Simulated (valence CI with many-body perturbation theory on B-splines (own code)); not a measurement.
At LXXXI: magnetic and hyperfine properties of the levels

Calculated by valence CI with perturbative core correlation (CI+MBPT): three valence electrons over a frozen Dirac-Fock core [He], a basis of 11 s, 11 p, 9 d, 7 f, 5 g, 2 h, 1 i functions for each j, with the one-electron correlation potential Σ1, the two-electron term Σ2, the three-electron term Σ3, Breit, model QED; selected CI, second order for the rest (own B-spline code, finite nucleus).

The last digits are not significant, and no measured levels were compared; by estimate large intervals hold to a few tenths of a per cent, small ones and those within an open d or f shell to about a per cent.

A/g_I is the dipole constant over the nuclear g factor μ/I (μ in nuclear magnetons, uniformly magnetised nucleus), B/Q the quadrupole constant per barn. Both hold the static response of the core; the bare values leave it out. Large factors of s and p1/2 electrons are usually good to 5 to 10 %; those of open d and f shells near neutrality can be off by tens of per cent, and small factors of p3/2, d and f electrons come from cancelling terms and can be off by a factor of two or in sign, in half-filled shells by more. B is blank for J = 1/2, where it vanishes, and for nearly pure S terms. Energies count from the lowest level.

Levels are named by their leading jj configuration (3d3/2^4 stands for four electrons in 3d with j = 3/2), which in mixed levels can hold well under half, so a name can repeat and another be missing. Letters in brackets count levels of one name in rising energy.

```csv
Level,E (eV),g,A/g_I (MHz),A/g_I bare,B/Q (MHz/b),B/Q bare
(2s^2 2p1/2) J=1/2,0,0.596,1.55e+07,1.54e+07,,
(2s 2p1/2^2) J=1/2,349,1.980,4.58e+07,4.53e+07,,
(2s^2 2p3/2) J=3/2,2789,1.285,1350000,1380000,2740000,2750000
(2s 2p1/2 2p3/2) J=3/2 [a],3037,1.600,1.05e+07,1.04e+07,2150000,2150000
(2s 2p1/2 2p3/2) J=5/2,3080,1.285,1.31e+07,1.30e+07,2500000,2500000
(2s 2p1/2 2p3/2) J=1/2,3171,1.275,-1.82e+07,-1.80e+07,,
(2s 2p1/2 2p3/2) J=3/2 [b],3172,0.964,-41300,30900,1310000,1310000
(2p1/2^2 2p3/2) J=3/2,3530,1.293,1270000,1330000,2670000,2680000
(2s 2p3/2^2) J=5/2,5844,1.407,1.03e+07,1.02e+07,237000,237000
(2s 2p3/2^2) J=1/2,5977,1.912,4.61e+07,4.57e+07,,
(2s 2p3/2^2) J=3/2,5977,1.155,-7630000,-7490000,-188000,-188000
(2p1/2 2p3/2^2) J=3/2,6258,1.422,-1570000,-1480000,94300,94400
(2p1/2 2p3/2^2) J=5/2,6280,1.147,4140000,4170000,-6860,-6870
(2p1/2 2p3/2^2) J=1/2,6352,0.596,1.56e+07,1.55e+07,,
(2p3/2^3) J=3/2,9099,1.277,1300000,1360000,-2780000,-2780000
(2s^2 3s) J=1/2,14810,1.973,1.36e+07,1.35e+07,,
(2s^2 3p1/2) J=1/2,14922,0.647,4730000,4710000,,
(2s 2p1/2 3s) J=1/2 [a],15044,2.344,2.66e+07,2.63e+07,,
(2s 2p1/2 3s) J=3/2,15076,1.508,2.51e+07,2.49e+07,-147000,-148000
(2s 2p1/2 3s) J=1/2 [b],15116,0.662,2.35e+07,2.34e+07,,
(2s 2p1/2 3p1/2) J=1/2 [a],15139,0.247,-2410000,-2330000,,
(2s 2p1/2 3p1/2) J=3/2,15171,1.064,2.22e+07,2.20e+07,-143000,-144000
(2s 2p1/2 3p1/2) J=1/2 [b],15231,1.881,4.67e+07,4.62e+07,,
(2p1/2^2 3s) J=1/2,15457,1.975,1.32e+07,1.31e+07,,
(2p1/2^2 3p1/2) J=1/2,15544,0.636,4770000,4750000,,
(2s^2 3p3/2) J=3/2,15745,1.313,421000,431000,865000,866000
(2s^2 3d3/2) J=3/2,15813,0.779,262000,262000,167000,168000
(2s 2p1/2 3p3/2) J=3/2 [a],15978,1.379,1970000,1960000,852000,853000
(2s 2p1/2 3p3/2) J=5/2,16007,1.265,9120000,9050000,586000,587000
(2s 2p1/2 3p3/2) J=3/2 [b],16020,1.234,6980000,6940000,290000,290000
(2s 2p1/2 3p3/2) J=1/2,16023,1.336,-1.98e+07,-1.96e+07,,
(2s^2 3d5/2) J=5/2,16032,1.214,3580000,3550000,320000,321000
(2s 2p1/2 3d3/2) J=3/2 [a],16033,0.575,-3750000,-3690000,164000,165000
(2s 2p1/2 3d3/2) J=5/2,16068,0.984,1.25e+07,1.24e+07,31000,31800
(2s 2p1/2 3d3/2) J=3/2 [b],16088,1.125,1.23e+07,1.22e+07,140000,140000
(2s 2p1/2 3d3/2) J=1/2,16092,0.444,-2.02e+07,-2.00e+07,,
(2s 2p1/2 3d5/2) J=5/2 [a],16254,1.290,2740000,2710000,182000,183000
(2s 2p1/2 3d5/2) J=7/2,16287,1.208,8910000,8840000,30000,31000
(2s 2p1/2 3d5/2) J=5/2 [b],16301,1.075,1030000,1030000,262000,263000
(2s 2p1/2 3d5/2) J=3/2,16301,1.134,-1.16e+07,-1.15e+07,117000,118000
```

Run time: the run behind this took 84 s (wall time) on one thread of AMD EPYC 9R45 (Zen 5). The host was shared with other jobs.
